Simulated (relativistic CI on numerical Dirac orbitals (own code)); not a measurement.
## Radial parameters of Mc41+

Calculated at this level of theory: Dirac-Coulomb-Breit CI, separate exchange-only KLI orbitals for each configuration, QED by a radiative potential, unscaled Slater integrals (own radial code, finite nucleus).

Slater integrals F^k, G^k are unscaled and averaged over j, outside the closed core [Kr] 4d10 4f14; ζ comes from projecting the Hamiltonian with its Breit term on Σ l·s of the shell.

- 5s²5p⁶5d⁶: F^2(5d,5d) = 205600, F^4(5d,5d) = 142590, ζ(5d) = 148240 cm⁻¹; <r>(5d) = 0.5012, <r^2>(5d) = 0.2829 (bohr units).
- 5s²5p⁶5d⁵5f: F^2(5d,5d) = 205610, F^4(5d,5d) = 142590, ζ(5d) = 148470, F^2(5d,5f) = 198680, F^4(5d,5f) = 136410, G^1(5d,5f) = 243370, G^3(5d,5f) = 157960, G^5(5d,5f) = 116280, ζ(5f) = 28281 cm⁻¹; <r>(5d) = 0.5011, <r^2>(5d) = 0.2829, <r>(5f) = 0.5213, <r^2>(5f) = 0.3084 (bohr units).
- 5s²5p⁵5d⁷: ζ(5p) = 1.5931e+06, F^2(5d,5d) = 205680, F^4(5d,5d) = 142640, F^2(5p,5d) = 210980, G^1(5p,5d) = 255550, G^3(5p,5d) = 163990, ζ(5d) = 148810 cm⁻¹; <r>(5p) = 0.4601, <r^2>(5p) = 0.2383, <r>(5d) = 0.5009, <r^2>(5d) = 0.2827 (bohr units).

Problem. Give the Racah parameters of the d shell in 5s²5p⁶5d⁶.

Solution. B = F²/49 − 5F⁴/441 = 2579 cm⁻¹ and C = 35F⁴/441 = 11317 cm⁻¹.

Averages of the first 10 configurations, taken without configuration mixing, which lowers the lowest level and can move excited configurations by several eV; other configurations of the list can lie among them:

| Configuration | Parity | States | Average energy above the lowest level (eV) |
| --- | --- | --- | --- |
| 5s²5p⁶5d⁶ | even | 210 | 77.5 |
| 5s²5p⁶5d⁵5f | odd | 3528 | 326.6 |
| 5s²5p⁵5d⁷ | odd | 720 | 391.8 |
| 5s²5p⁴5d⁸ | even | 675 | 709.0 |
| 5s²5p⁶5d⁵5g | even | 4536 | 560.3 |
| 5s²5p⁶5d⁵6s | even | 504 | 385.7 |
| 5s5p⁶5d⁷ | even | 240 | 715.7 |
| 5s²5p⁶5d⁴5f6s | odd | 5880 | 636.1 |
| 5s²5p⁶5d⁵6p | odd | 1512 | 530.2 |
| 5s²5p⁶5d⁴6s² | even | 210 | 698.2 |

Run time: the calculation behind this took 1.8 s (wall time) on one thread (processor not recorded).
